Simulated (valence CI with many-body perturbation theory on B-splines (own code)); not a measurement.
## E1 transitions of Sg XCIV

Level of theory: relativistic CI+MBPT: three valence electrons over a frozen Dirac-Fock core [Ne], a basis of 11 s, 11 p, 9 d, 7 f, 5 g, 2 h, 1 i functions for each j, with the one-electron correlation potential Σ1, the two-electron term Σ2, the three-electron term Σ3, Breit, model QED; selected CI, second order for the rest (own B-spline code, finite nucleus).

No measured spectrum was set against this ion. As an estimate, large intervals hold to a few tenths of a per cent, small ones and those within an open d or f shell to about a per cent.

Lines 101 to 150 of 265 in falling wavelength, among levels below 6080.8 eV, chosen from the strongest by gf and those to the six lowest levels. Wavelengths and rates use the calculated energies. Electric multipoles are in the length gauge, E1 and E2 with the static RPA response of the core. Weak lines are less certain than strong ones. Lines between different terms over intervals too small for the method are left out, as are lines whose strength nearly cancels. Where a level lies close to another of its J and parity, the split of strength between their lines is uncertain. The highest levels of a list are the least certain.

Levels are named by their leading jj configuration (3d3/2^4 stands for four electrons in 3d with j = 3/2), which in mixed levels can hold well under half, so a name can repeat and another be missing. Letters in brackets count levels of one name in rising energy.

```tsv
λ vac (nm)	Upper	Lower	A (s⁻¹)	S (a.u.)
0.4990	(3p1/2 3p3/2 3d5/2) J=7/2	(3s 3p1/2 3d5/2) J=5/2 [b]	3.78e+12	1.85e-03
0.4990	(3s 3p3/2 3d5/2) J=5/2 [a]	(3s^2 3d5/2) J=5/2	1.26e+13	4.63e-03
0.4974	(3p1/2 3p3/2^2) J=3/2	(3s 3p1/2 3p3/2) J=1/2	2.96e+13	7.19e-03
0.4972	(3s 3p3/2^2) J=5/2	(3s^2 3p3/2) J=3/2	2.46e+13	8.95e-03
0.4967	(3s 3p3/2 3d5/2) J=7/2 [a]	(3s^2 3d5/2) J=5/2	1.60e+12	7.75e-04
0.4965	(3s 3p1/2 3d3/2) J=3/2 [a]	(3s 3p1/2^2) J=1/2	7.87e+10	1.90e-05
0.4963	(3p1/2 3p3/2 3d5/2) J=3/2 [a]	(3s 3p1/2 3d5/2) J=3/2	2.56e+13	6.18e-03
0.4960	(3p1/2 3p3/2 3d3/2) J=5/2 [b]	(3s 3p1/2 3d3/2) J=3/2 [b]	3.33e+13	1.21e-02
0.4957	(3s 3p3/2 3d3/2) J=5/2 [a]	(3s 3p1/2 3p3/2) J=3/2 [b]	1.36e+13	4.89e-03
0.4956	(3p1/2 3p3/2 3d5/2) J=7/2	(3s 3p1/2 3d5/2) J=7/2	6.01e+12	2.89e-03
0.4951	(3p1/2 3p3/2 3d5/2) J=5/2 [a]	(3s 3p1/2 3d5/2) J=5/2 [b]	1.59e+13	5.72e-03
0.4949	(3s 3p3/2 3d5/2) J=3/2 [a]	(3s^2 3d5/2) J=5/2	8.29e+12	1.98e-03
0.4946	(3p1/2 3p3/2 3d5/2) J=9/2	(3s 3p1/2 3d5/2) J=7/2	1.88e+13	1.12e-02
0.4946	(3p1/2 3d3/2^2) J=5/2	(3p1/2^2 3d3/2) J=3/2	1.76e+13	6.31e-03
0.4942	(3p1/2 3p3/2 3d3/2) J=5/2 [a]	(3s 3p1/2 3d3/2) J=5/2	8.89e+12	3.18e-03
0.4936	(3s 3p3/2 3d3/2) J=3/2 [a]	(3s 3p1/2 3p3/2) J=1/2	5.54e+12	1.31e-03
0.4921	(3p1/2 3p3/2^2) J=3/2	(3s 3p1/2 3p3/2) J=3/2 [b]	6.54e+12	1.54e-03
0.4919	(3s 3p3/2 3d3/2) J=3/2 [b]	(3s^2 3d3/2) J=3/2	2.63e+13	6.19e-03
0.4918	(3p1/2 3p3/2 3d5/2) J=5/2 [a]	(3s 3p1/2 3d5/2) J=7/2	4.39e+12	1.55e-03
0.4914	(3s 3p3/2 3d3/2) J=5/2 [a]	(3s 3p1/2 3p3/2) J=5/2	1.67e+12	5.87e-04
0.4913	(3p1/2 3p3/2 3d5/2) J=5/2 [b]	(3s 3p1/2 3d5/2) J=3/2	1.44e+13	5.05e-03
0.4911	(3p1/2 3p3/2 3d3/2) J=3/2 [a]	(3s 3p1/2 3d3/2) J=5/2	1.83e+13	4.27e-03
0.4908	(3p1/2 3p3/2 3d3/2) J=1/2 [a]	(3p1/2^2 3p3/2) J=3/2	6.59e+12	7.70e-04
0.4906	(3p1/2 3p3/2 3d5/2) J=7/2	(3s 3p1/2 3d5/2) J=5/2 [a]	4.17e+13	1.94e-02
0.4905	(3p1/2 3p3/2 3d5/2) J=5/2 [b]	(3s 3p1/2 3d5/2) J=5/2 [b]	8.45e+12	2.95e-03
0.4904	(3s 3p1/2 3p3/2) J=3/2 [b]	(3s^2 3p1/2) J=1/2	1.03e+13	2.39e-03
0.4901	(3s 3p3/2 3d5/2) J=7/2 [b]	(3s^2 3d5/2) J=5/2	9.36e+13	4.35e-02
0.4899	(3p1/2 3p3/2 3d3/2) J=1/2 [b]	(3s 3p1/2 3d3/2) J=1/2	1.23e+13	1.42e-03
0.4892	(3p1/2^2 3p3/2) J=3/2	(3s 3p1/2^2) J=1/2	5.50e+12	1.27e-03
0.4892	(3s 3p3/2 3d3/2) J=1/2 [a]	(3s 3p1/2 3p3/2) J=3/2 [b]	3.28e+11	3.79e-05
0.4890	(3p1/2 3p3/2 3d5/2) J=1/2	(3s 3p1/2 3d5/2) J=3/2	9.23e+12	1.06e-03
0.4887	(3s 3p3/2 3d3/2) J=5/2 [c]	(3s^2 3d3/2) J=3/2	1.71e+14	5.91e-02
0.4884	(3p1/2 3p3/2 3d3/2) J=7/2	(3s 3p1/2 3d3/2) J=5/2	6.97e+13	3.20e-02
0.4884	(3s 3p3/2 3d3/2) J=3/2 [a]	(3s 3p1/2 3p3/2) J=3/2 [b]	8.84e+12	2.03e-03
0.4879	(3p1/2 3p3/2^2) J=3/2	(3s 3p1/2 3p3/2) J=5/2	1.81e+13	4.15e-03
0.4878	(3p1/2 3p3/2 3d3/2) J=5/2 [a]	(3s 3p1/2 3d3/2) J=3/2 [a]	2.47e+13	8.50e-03
0.4873	(3p1/2 3p3/2 3d5/2) J=3/2 [a]	(3s 3p1/2 3d5/2) J=5/2 [a]	1.14e+13	2.61e-03
0.4873	(3p1/2 3p3/2 3d5/2) J=5/2 [b]	(3s 3p1/2 3d5/2) J=7/2	1.54e+13	5.27e-03
0.4870	(3p1/2 3p3/2 3d5/2) J=3/2 [b]	(3s 3p1/2 3d5/2) J=3/2	5.84e+12	1.33e-03
0.4863	(3s 3d3/2 3d5/2) J=3/2 [a]	(3s 3p1/2 3d5/2) J=5/2 [b]	3.52e+12	7.98e-04
0.4863	(3p1/2 3p3/2 3d5/2) J=3/2 [b]	(3s 3p1/2 3d5/2) J=5/2 [b]	2.86e+13	6.49e-03
0.4862	(3p1/2 3p3/2^2) J=1/2	(3s 3p1/2 3p3/2) J=3/2 [b]	7.70e+13	8.74e-03
0.4858	(3s 3p3/2 3d3/2) J=1/2 [b]	(3s^2 3d3/2) J=3/2	1.27e+14	1.43e-02
0.4856	(3s 3p3/2 3d3/2) J=5/2 [a]	(3s 3p1/2 3p3/2) J=3/2 [a]	1.12e+13	3.81e-03
0.4854	(3s 3p3/2^2) J=1/2	(3s^2 3p3/2) J=3/2	7.49e+13	8.45e-03
0.4853	(3s 3d3/2^2) J=5/2	(3s 3p1/2 3d3/2) J=3/2 [b]	1.44e+14	4.88e-02
0.4853	(3s 3p1/2 3p3/2) J=1/2	(3s^2 3p1/2) J=1/2	1.02e+14	1.15e-02
0.4853	(3s 3p3/2 3d3/2) J=5/2 [b]	(3s 3p1/2 3p3/2) J=3/2 [b]	2.55e+13	8.61e-03
0.4852	(3s 3d3/2 3d5/2) J=5/2 [a]	(3s 3p1/2 3d5/2) J=7/2	5.72e+12	1.94e-03
0.4848	(3s 3d3/2 3d5/2) J=7/2 [a]	(3s 3p1/2 3d5/2) J=5/2 [a]	3.00e+13	1.35e-02
```

The run behind this took 99 s of wall time on one thread of Arm Neoverse V1. The host was shared with other jobs, which can slow a run.
